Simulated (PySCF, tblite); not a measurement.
Isomers of C6H11OP. Calculated harmonic vibrations of the isolated species, GFN2-xTB (tblite), most abundant isotopes, no scaling. Against measured fundamentals such values can be off by several per cent, at times by over 20. One conformer each.

Electronic energies: PBE0/pcSseg-1 single points on the GFN2-xTB geometries (PySCF, gas phase).

```csv
SMILES,"electronic energy, lowest = 0 (kJ/mol)"
C=CC[P@@](C)(=O)C=C,91.0
CC[P@]1(=O)C=CCC1,0.0
CC[C@H](C)P1(=O)C=C1,189.4
```

Problem. How do GFN2-xTB zero-point energies change the relative energies?

Solution. 
```json
{"SMILES": "CC[P@]1(=O)C=CCC1", "ZPE (kJ/mol)": "411.0", "of it from modes above 1550 cm⁻¹": "207.5", "electronic (kJ/mol)": "0.0", "with ZPE, lowest = 0 (kJ/mol)": "0.0", "lowest mode (cm⁻¹)": "59", "rings": "1"}
{"SMILES": "C=CC[P@@](C)(=O)C=C", "ZPE (kJ/mol)": "398.1", "of it from modes above 1550 cm⁻¹": "220.6", "electronic (kJ/mol)": "91.0", "with ZPE, lowest = 0 (kJ/mol)": "78.1", "lowest mode (cm⁻¹)": "49", "rings": "0"}
{"SMILES": "CC[C@H](C)P1(=O)C=C1", "ZPE (kJ/mol)": "406.5", "of it from modes above 1550 cm⁻¹": "207.9", "electronic (kJ/mol)": "189.4", "with ZPE, lowest = 0 (kJ/mol)": "184.9", "lowest mode (cm⁻¹)": "64", "rings": "1"}
```

The zero-point energies span 12.9 kJ/mol, from `C=CC[P@@](C)(=O)C=C` to `CC[P@]1(=O)C=CCC1`. The order is unchanged.

Problem. And how do the electronic energies of GFN2-xTB itself compare?

Solution. `CC[P@]1(=O)C=CCC1` 0.0; `C=CC[P@@](C)(=O)C=C` 127.1; `CC[C@H](C)P1(=O)C=C1` 225.9 kJ/mol, lowest = 0. Against the energies above, taken from the same isomer `CC[P@]1(=O)C=CCC1`, the largest difference is 36.5 kJ/mol.

Problem. What do entropy and thermal enthalpy add at 298.15 K and 1 bar (rigid rotor, harmonic oscillator, one conformer each)?

Solution. 
```tsv
SMILES	point group	symmetry number	S (J/(mol K))	H − H(0) (kJ/mol)	ZPE + H − H(0) − TS (kJ/mol)
CC[P@]1(=O)C=CCC1	C1	1	392.3	26.75	320.8
C=CC[P@@](C)(=O)C=C	C1	1	427.9	31.06	301.6
CC[C@H](C)P1(=O)C=C1	C1	1	404.7	28.89	314.8
```

Wall-clock times with 19 atoms in the input, where recorded: PBE0/pcSseg-1 NMR shielding in PySCF (3 runs), 43 s to 1.8 min each. They ran on one thread of Arm Neoverse V1 (where recorded). Some hosts were shared with other jobs, which can slow a run.
